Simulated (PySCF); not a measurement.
Predicted microwave data (PBE0/pcSseg-1 in PySCF (dipole) on a GFN2-xTB geometry, gas phase) for one isomer of C7H11NSi:

* Rotational constants: A = 4039, B = 403.6, C = 381.9 MHz
* Dipole components: |μa| = 5.77 D, |μb| = 0.85 D, |μc| = 0.29 D
* Inertial defect: -54.16 u·Å²
* κ: -0.99

Question: Which candidate fits, each taken in the one conformer that was computed?
A. `[CH3:1][C@@H:2]1[SiH2:3][CH:4]=[C:5]1[C:6]#[C:7][CH2:8][NH2:9]` with C7–C8–N9–H 59° and -59°
B. `[CH2:1]=[N:2][C:3]1=[CH:4][SiH2:5][C@H:6]2[CH2:7][C@@H:8]1[CH2:9]2` with C1–N2–C3–C4 54°
C. `[CH3:1][SiH:2]([CH3:3])[CH2:4][CH2:5][C:6]#[C:7][C:8]#[N:9]` with C1–Si2–C4–C5 -64°, Si2–C4–C5–C6 -178°

Answer: C. It is C[SiH](C)CCC#CC#N, a near-prolate asymmetric top, point group C1. The candidates at the same level (rigid rotor, commonest isotopes):

```json
{"SMILES": "C=NC1=C[SiH2][C@H]2C[C@@H]1C2", "A (MHz)": "2523", "B (MHz)": "1164", "C (MHz)": "930.8", "μa (D)": "0.73", "μb (D)": "0.13", "μc (D)": "0.97", "Δ (u·Å²)": "-91.62", "point group": "C1", "rotor": "asymmetric top"}
{"SMILES": "C[C@@H]1[SiH2]C=C1C#CCN", "A (MHz)": "3417", "B (MHz)": "571.0", "C (MHz)": "509.1", "μa (D)": "0.47", "μb (D)": "0.03", "μc (D)": "0.08", "Δ (u·Å²)": "-40.35", "point group": "C1", "rotor": "near-prolate asymmetric top"}
{"SMILES": "C[SiH](C)CCC#CC#N", "A (MHz)": "4039", "B (MHz)": "403.6", "C (MHz)": "381.9", "μa (D)": "5.77", "μb (D)": "0.85", "μc (D)": "0.29", "Δ (u·Å²)": "-54.16", "point group": "C1", "rotor": "near-prolate asymmetric top"}
```

`C[C@@H]1[SiH2]C=C1C#CCN` has B 41 % too high; `C=NC1=C[SiH2][C@H]2C[C@@H]1C2` has B 188 % too high. No structure here is proved a minimum.

Time and hardware: 3 timed runs behind this (PBE0/pcSseg-1 NMR shielding; inputs of 20 atoms) took 87 to 95 s of wall time each, on one thread of Arm Neoverse N1. The hosts were shared with other jobs.
